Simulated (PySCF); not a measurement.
# `C#Cc1ccc(CN)s1`, C₇H₇NS

Molfile (atoms numbered from 1):
```
C7H7NS
     RDKit          3D

 16 16  0  0  0  0  0  0  0  0999 V2000
    4.1371    0.8646    0.2648 C   0  0  0  0  0  0  0  0  0  0  0  0
    3.0004    0.4807    0.1870 C   0  0  0  0  0  0  0  0  0  0  0  0
    1.6734    0.0489    0.1093 C   0  0  0  0  0  0  0  0  0  0  0  0
    1.1856   -1.0604   -0.5257 C   0  0  0  0  0  0  0  0  0  0  0  0
   -0.2105   -1.1897   -0.4038 C   0  0  0  0  0  0  0  0  0  0  0  0
   -0.7882   -0.1933    0.3262 C   0  0  0  0  0  0  0  0  0  0  0  0
   -2.2478    0.0296    0.5838 C   0  0  0  0  0  0  0  0  0  0  0  0
   -2.9026    0.8542   -0.4223 N   0  0  0  0  0  0  0  0  0  0  0  0
    0.3933    0.9519    0.8737 S   0  0  0  0  0  0  0  0  0  0  0  0
    5.1335    1.1856    0.3205 H   0  0  0  0  0  0  0  0  0  0  0  0
    1.8132   -1.7532   -1.0576 H   0  0  0  0  0  0  0  0  0  0  0  0
   -0.7714   -2.0006   -0.8348 H   0  0  0  0  0  0  0  0  0  0  0  0
   -2.3890    0.5164    1.5523 H   0  0  0  0  0  0  0  0  0  0  0  0
   -2.7595   -0.9371    0.6029 H   0  0  0  0  0  0  0  0  0  0  0  0
   -2.7978    0.4358   -1.3409 H   0  0  0  0  0  0  0  0  0  0  0  0
   -2.4772    1.7754   -0.4516 H   0  0  0  0  0  0  0  0  0  0  0  0
  1  2  3  0
  2  3  1  0
  3  4  2  0
  4  5  1  0
  5  6  2  0
  6  7  1  0
  7  8  1  0
  6  9  1  0
  9  3  1  0
  1 10  1  0
  4 11  1  0
  5 12  1  0
  7 13  1  0
  7 14  1  0
  8 15  1  0
  8 16  1  0
M  END
```

Computed with GIAO CAM-B3LYP/pcSseg-1 magnetisability, rotational g tensor and spin-rotation constants, non-relativistic, gas phase (PySCF). Geometry: GFN2-xTB.

(1) How diamagnetic is it, and how anisotropic?

(2) Split it along the inertial axes a, b, c into diamagnetic and paramagnetic parts about the centre of mass, with the quadrupole moment.

(3) And the rotational g tensor?

## Answers

(1) Isotropic -1501 × 10⁻³⁰ J/T², or -90.4 × 10⁻⁶ cm³/mol; principal values -1967, -1333, -1203 × 10⁻³⁰ J/T², anisotropy 708 × 10⁻³⁰ J/T² (root of half the summed squared differences of the principal values). The susceptibility is in cgs units.

(2) 
| axis | χ (10⁻⁶ cm³/mol) | diamagnetic (10⁻⁶ cm³/mol) | paramagnetic (10⁻⁶ cm³/mol) | summed x² of all electrons (Å²) | quadrupole Θ (D Å) |
| --- | --- | --- | --- | --- | --- |
| a | -81.6 | -420.2 | 338.5 | 341.9 | -1.91 |
| b | -73.0 | -1565.3 | 1492.3 | 71.9 | +5.24 |
| c | -116.5 | -1755.5 | 1638.9 | 27.1 | -3.33 |

Anisotropies 2χaa − χbb − χcc = +26.3 and 2χbb − χaa − χcc = +52.2 × 10⁻⁶ cm³/mol. Θ is traceless in Buckingham's convention.

(3) 
```tsv
axis	rotational constant (GHz)	g	nuclear part	electronic part
a	3.9524	-0.0430	0.5856	-0.6286
b	0.8156	-0.0138	0.5580	-0.5718
c	0.7193	+0.0043	0.5581	-0.5538
```
Asymmetric top; isotopes 12C, 1H, 14N, 32S; no vibrational averaging.

Timing: the PySCF run behind this (16 atoms in its input) took 39 s of wall time on one thread of Arm Neoverse V2, with a peak memory of 1 GiB. The host was shared with other jobs.
